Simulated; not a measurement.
Gas-phase reaction R1 + R2 → P1 + P2, each structure at its B3LYP-D3(BJ)/def2-SVP stationary point, reached from a drawn start (curvature not checked).
R1: C8H20O4Si (SMILES CCO[Si](OCC)(OCC)OCC), charge 0, multiplicity 1.
R2: O atom, charge 0, multiplicity 3.
P1, C6H16O4Si (SMILES CCO[Si](O)(OCC)OCC) (charge 0, multiplicity 1):
```tsv
atom	x (Å)	y (Å)	z (Å)
O	-0.0109	-1.8491	-1.6470
Si	-0.0996	-0.5194	-0.6706
O	0.0215	0.7988	-1.6512
C	-0.2183	2.1377	-1.2382
C	-0.2596	3.0385	-2.4573
O	1.0968	-0.6645	0.4522
C	2.4433	-1.0257	0.1812
C	3.0787	-1.5854	1.4397
O	-1.5050	-0.3620	0.1706
C	-1.8728	-1.1158	1.3169
C	-3.0078	-0.4133	2.0371
H	-0.3827	-1.7443	-2.5303
H	-1.1701	2.1918	-0.6805
H	0.5829	2.4624	-0.5478
H	0.6914	2.9854	-3.0097
H	-1.0680	2.7283	-3.1377
H	-0.4344	4.0852	-2.1614
H	2.4782	-1.7708	-0.6335
H	2.9989	-0.1343	-0.1655
H	3.0391	-0.8450	2.2538
H	4.1326	-1.8502	1.2586
H	2.5433	-2.4885	1.7718
H	-1.0012	-1.2324	1.9851
H	-2.1856	-2.1303	1.0059
H	-3.3232	-0.9903	2.9210
H	-2.6923	0.5885	2.3680
H	-3.8749	-0.2954	1.3687
```
P2: C2H4O (SMILES CC=O), charge 0, multiplicity 1.

P less R. No zero-point or thermal terms; singlets are restricted closed shells; open shells are unrestricted; no spin–orbit coupling. One arrangement of each flexible species, with no search for the lowest.

Frozen-core correlation throughout.

Programs: an electronic-structure code with Gaussian orbitals. All values are computed, each at the level named.

Total energies in hartree:

| structure | PBE/def2-TZVPP | B3LYP/def2-TZVPP | CCSD(T)/cc-pV(D+d)Z |
|---|---|---|---|
| R1 | -906.805920 | -907.769046 | -905.360389 |
| R2 | -75.009672 | -75.096275 | -74.909950 |
| P1 | -828.280172 | -829.125895 | -826.975870 |
| P2 | -153.707306 | -153.899747 | -153.429097 |

Question: Work out the reaction energy at each level in eV (1 hartree = 27.21139 eV), and say how far PBE/def2-TZVPP lies from CCSD(T)/cc-pV(D+d)Z.

Answer: 
- PBE/def2-TZVPP: (-828.280172) + (-153.707306) − (-906.805920) − (-75.009672) = -0.171886 hartree = -4.677 eV
- B3LYP/def2-TZVPP: (-829.125895) + (-153.899747) − (-907.769046) − (-75.096275) = -0.160321 hartree = -4.363 eV
- CCSD(T)/cc-pV(D+d)Z: (-826.975870) + (-153.429097) − (-905.360389) − (-74.909950) = -0.134628 hartree = -3.663 eV
PBE/def2-TZVPP less CCSD(T)/cc-pV(D+d)Z: -1.014 eV. CCSD(T)/cc-pV(D+d)Z is only the level counted from, and no exact or measured value. Its double-zeta basis is small for correlated energies, above all where a free atom becomes bound, so much of this difference can come from the basis and it doesn't measure PBE's own miss.
